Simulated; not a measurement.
K2+, configuration [Ne] 3p5 4s2 (not the ground configuration).

All-electron calculation, scalar-relativistic Kohn-Sham, XLYP, spin-unpolarised, spherical densities, finite nucleus; Fermi nuclear charge, rms radius 3.4349 fm. Program: a radial shooting solver on a logarithmic mesh with Libxc functionals.

Energy parts (Ry):
part                       energy
total                 -1195.38831
kinetic                1202.74282
electron-nucleus      -2798.55287
Hartree                 465.06236
exchange-correlation    -64.64063

Orbitals (lengths in bohr, moments of r in powers of bohr; r(max) is where P^2 peaks; r(90%) holds 90 % of the orbital's charge):
orbital,occ.,eigenvalue (Ry),r(max),r(90%)
1s,2,-262.4830,0.05300,0.145
2s,2,-29.23615,0.3178,0.603
2p,6,-23.87625,0.2620,0.578
3s,0,-5.19368,1.036,1.75
3p,5,-3.87695,1.080,1.91
3d,0,-1.97655,1.124,2.36
4s,2,-1.37513,2.734,4.32

The highest occupied level is 4s at -18.710 eV. The configuration is held as typed, so some empty levels lie below it. The density falls to 0.001 e/bohr^3 at r = 4.42 bohr. Summed over all electrons, <r^2> = 30.65 bohr^2, which gives a Langevin (diamagnetic) susceptibility term of -24.3 x 10^-6 cm^3/mol. The electron density at the nucleus is 5182 e/bohr^3 (large components only).

Run time: the run behind this took 0.08 s of wall time on one thread (processor not recorded).
